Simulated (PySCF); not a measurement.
```xyz
5

O      0.6024    -0.0365     0.9143
Si    -0.2552     0.2065    -0.3767
H     -0.4971     1.6216    -0.6647
H     -0.7448    -0.9212    -1.1831
H      0.8947    -0.8703     1.3103
```

Charge 1, multiplicity 1.

Q: Give the Mulliken and meta-Löwdin atomic charges from r2SCAN-D4/def2-TZVP run with PySCF 2.14.0.

A: 
```tsv
atom	Mulliken (e)	meta-Löwdin (e)
O1	-0.39	-0.62
Si2	0.73	1.20
H3	0.14	0.01
H4	0.12	-0.01
H5	0.40	0.42
```
